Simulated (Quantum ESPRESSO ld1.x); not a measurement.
The numbers below are computed, except where a source is named.
Problem. The mean radii <r> (bohr) of the occupied orbitals of an atom or ion are listed with their occupations. Level of theory: scalar-relativistic Kohn-Sham, LDA (Slater exchange, Perdew-Zunger correlation), spin-polarised, spherical densities, point nucleus (ld1.x of Quantum ESPRESSO 7.5).

| orbital | occ. | <r> |
|---|---|---|
| 1s up | 1 | 0.01480 |
| 1s down | 1 | 0.01480 |
| 2s up | 1 | 0.06221 |
| 2s down | 1 | 0.06221 |
| 2p up | 3 | 0.05720 |
| 2p down | 3 | 0.05720 |
| 3s up | 1 | 0.1605 |
| 3s down | 1 | 0.1605 |
| 3p up | 3 | 0.1636 |
| 3p down | 3 | 0.1636 |
| 3d up | 5 | 0.1484 |
| 3d down | 5 | 0.1484 |
| 4s up | 1 | 0.3503 |
| 4s down | 1 | 0.3503 |
| 4p up | 3 | 0.3754 |
| 4p down | 3 | 0.3754 |
| 4d up | 5 | 0.3916 |
| 4d down | 5 | 0.3916 |
| 4f up | 7 | 0.3972 |
| 4f down | 7 | 0.3972 |
| 5s up | 1 | 0.7491 |
| 5s down | 1 | 0.7491 |
| 5p up | 3 | 0.8474 |
| 5p down | 3 | 0.8473 |
| 5d up | 5 | 1.035 |
| 5d down | 5 | 1.035 |
| 6s up | 1 | 1.759 |
| 6s down | 1 | 1.757 |
| 6p up | 3 | 2.267 |
| 6p down | 3 | 2.253 |
| 7s up | 1 | 5.333 |

Name the element and its charge. Open shells, if any, are filled with parallel spins first.

Solution. Z = 87, francium, charge 0: Fr in [Rn] 7s1. The 1s radius gives Z: for a bare nucleus <r> = (2 gamma + 1)/(2Z) with gamma = sqrt(1 - (Z/c)^2), 0.01463 bohr for Z = 87, and screening makes it slightly larger (0.01480 here). The occupations add up to 87, and the charge is Z minus that.

Time and hardware: the run behind this took 0.96 s (wall time) on one thread (processor not recorded).
